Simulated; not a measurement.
Task: These are the eigenvalues of the occupied orbitals of an atom or ion with whole-number occupations (Ry). Method: scalar-relativistic Kohn-Sham, PBE, spin-unpolarised, spherical densities, finite nucleus; Fermi nuclear charge, rms radius of each element as measured or else 0.836 A^(1/3) + 0.57 fm; computed with a radial shooting solver on a logarithmic mesh with Libxc functionals.

1s: -7653.110
2s: -1406.988
2p: -1186.243
3s: -349.3481
3p: -287.2966
3d: -229.5833
4s: -86.02324
4p: -65.70883
4d: -43.95963
4f: -20.45346
5s: -18.21998
5p: -12.15438
5d: -5.50767
6s: -2.98390
6p: -1.63193
7s: -0.56605

Which element is it, and in what charge state? The configuration may be excited.

Result: Z = 88, radium, charge +1: Ra+ in [Rn] 7s1. The list shows which subshells hold electrons but not how many an open one holds; the 1s level, -3826.6 hartree, gives Z - s = 87.5 by -(Z - s)^2/2, which with screening and relativity narrows Z to a few neighbours, and the depths of the outer levels then fix element, charge and occupations together.

Timing: the calculation behind this took 0.14 s on one thread (processor not recorded).
